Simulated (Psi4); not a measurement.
F4Hf (SMILES [F][Hf]([F])([F])[F]), singlet, at a GFN2-xTB geometry (such geometries of metal compounds can be far from the true shape) (core potentials on Hf).

Here is a job for Psi4.
```
memory 2 GB

molecule mol {
0 1
Hf   -0.000000    0.000000    0.000000
F     1.205187    0.854949   -1.064829
F     0.873966   -1.170589    1.087741
F    -1.190075   -0.908014   -1.037548
F    -0.889078    1.223654    1.014636
}

set {
  basis def2-tzvp
  reference rks
}

energy('blyp')
print_variables()
```

Task: Predict the nuclear repulsion energy from BLYP/def2-TZVP in Psi4.

Result: 211.9840 Eh

Task: Estimate the dipole moment that BLYP/def2-TZVP returns for this input.

Result: 0.00 D

Task: Estimate the number of basis functions that BLYP/def2-TZVP returns for this input.

Result: 164

Task: What is the computed total energy (BLYP/def2-TZVP)?

Result: -447.8679 Eh
